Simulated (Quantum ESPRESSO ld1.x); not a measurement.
Input file for ld1.x (Quantum ESPRESSO 7.5):

```
 &input
    zed=101.0,
    iswitch=1,
    rel=2,
    dft='RXC-VWN',
    config='[Ar] 3d4',
    rel_dist='energy',
    lsmall=.true.,
    prefix='ld1',
    max_out_wfc=37,
    file_charge='ld1.rho',
 /
```

Command: `OMP_NUM_THREADS=1 ld1.x < ld1.in > ld1.out`

Output (excerpt):

```
     Program LD1 v.7.5 starts

     --------------------------- All-electron run ----------------------------

     dirac relativistic calculation

     atomic number is101.00
     dft =RXC-VWN   lsd =0 sic =0 latt =0  beta=0.20 tr2=1.0E-14
     Exchange-correlation= RXC-VWN
                           (   3   2   0   0   0   0   0)
     mesh =2153 r(mesh) =  99.57185 a.u. xmin = -8.00 dx = 0.00800
     1 Ry =  13.60569312 eV, c = 137.03599908

     n l j   nl                  e(Ry)          e(Ha)          e(eV)
     Spin orbit split results
     1 0 0.5 1S 1( 2.00)    -11151.3045     -5575.6523   -151721.2270
     2 0 0.5 2S 1( 2.00)     -2546.9463     -1273.4732    -34652.9699
     2 1 0.5 2P 1( 2.00)     -2481.3778     -1240.6889    -33760.8651
     2 1 1.5 2P 1( 4.00)     -2031.1966     -1015.5983    -27635.8380
     3 0 0.5 3S 1( 2.00)      -972.0551      -486.0275    -13225.4833
     3 1 0.5 3P 1( 2.00)      -946.2117      -473.1059    -12873.8662
     3 1 1.5 3P 1( 4.00)      -828.6740      -414.3370    -11274.6836
     3 2 1.5 3D 1( 4.00)      -795.5814      -397.7907    -10824.4369
     3 2 2.5 3D 1( 0.00)      -771.9580      -385.9790    -10503.0236
     Averaged results
     1 0     1S 1( 2.00)    -11151.3045     -5575.6523   -151721.2270
     2 0     2S 1( 2.00)     -2546.9463     -1273.4732    -34652.9699
     2 1     2P 1( 6.00)     -2181.2570     -1090.6285    -29677.5137
     3 0     3S 1( 2.00)      -972.0551      -486.0275    -13225.4833
     3 1     3P 1( 6.00)      -867.8532      -433.9266    -11807.7445
     3 2     3D 1( 4.00)      -781.4074      -390.7037    -10631.5889

     final scf error:  2.7E-15 reached in  24 iterations

     Etot =  -56702.911679 Ry,  -28351.455839 Ha, -771482.415484 eV

     Ekin =   77448.720932 Ry,   38724.360466 Ha, 1053743.529764 eV
     Encl = -139691.882836 Ry,  -69845.941418 Ha,-1900604.889639 eV
     Eh   =    5960.483162 Ry,    2980.241581 Ha,   81096.504763 eV
     Exc  =    -420.232936 Ry,    -210.116468 Ha,   -5717.560373 eV
```

Run on one thread of a shared host, so times are rough (Intel(R) Xeon(R) Processor @ 2.60GHz): 0.65 s of CPU time, 0.69 s wall, 24 iterations on 2153 mesh points.
